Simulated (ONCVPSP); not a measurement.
# Lr (Z = 103), ONCV: configuration errors across variants

- Element: lawrencium (Lr)
- Generator: ONCVPSP 4.0.1
- Type: optimised norm-conserving Vanderbilt (ONCV)
- Functional: PBE
- Relativity: scalar-relativistic
- Frozen core: [Xe] 4f14 5d10
- Valence charge: 25
- Reference configuration: 5f14 6s2 6p6 6d1 7s1 7p1
- Partial waves: 6s+7s: rc 1.80 bohr, ncon 4, nbas 8, qcut 6.4 1/bohr, 2 projectors; 6p+7p: rc 2.90 bohr, ncon 4, nbas 9, qcut 4.6 1/bohr, 2 projectors; 6d: rc 3.95 bohr, ncon 4, nbas 9, qcut 4.2 1/bohr, 1 projector; 5f: rc 1.30 bohr, ncon 4, nbas 9, qcut 15.8 1/bohr, 2 projectors, debl 3.9 Ha
- Local potential: polynomial inside 0.85 bohr (lpopt 5, dvloc0 4 Ha)
- Core correction: Teter function, fcfact 2.25, rcfact 1.65

All-electron excitation energies from the reference (eV): (1) 5f14 6s2 6p6 6d0 7s2 7p1 -3.675; (2) 5f14 6s2 6p6 6d0 7s2 7p0 0.187; (3) 5f14 6s2 6p6 6d0 7s1 7p0 15.005; (4) 5f14 6s2 6p6 6d0 7s1 7p2 1.183.

1 further variants failed, have other tests or too few solved ones, and are left out.

A true bound ghost makes a file unfit for plane-wave use even where its test errors are small: the radial tests pick states by their node count and pass the ghost by.

Errors AE − PS in meV (a dash: test not solved or not reliable):

```csv
change,(1),(2),(3),(4),bound ghosts,GHOST(+) flags above zero
base,+15,+11,+25,+28,"s, p, d",none
d: nproj 2,+15,+11,+25,+28,"s, p, d",none
"core correction Teter function, fcfact 6.9, rcfact 1.65",+13,+9.7,+22,+26,"s, p, d",none
s: rc 1.9,+14,+11,+25,+28,"s, p, d",none
```

**Question.** Give the same row for: p: qcut 2.7.

**Answer.** +12, +8.8, +7.8, +24; bound ghosts: s, p, d; GHOST(+) flags above zero: p.

Timing: 5 timed runs behind this took 9.5 to 11 s of wall time each (median 11 s), on one thread (processor not recorded).
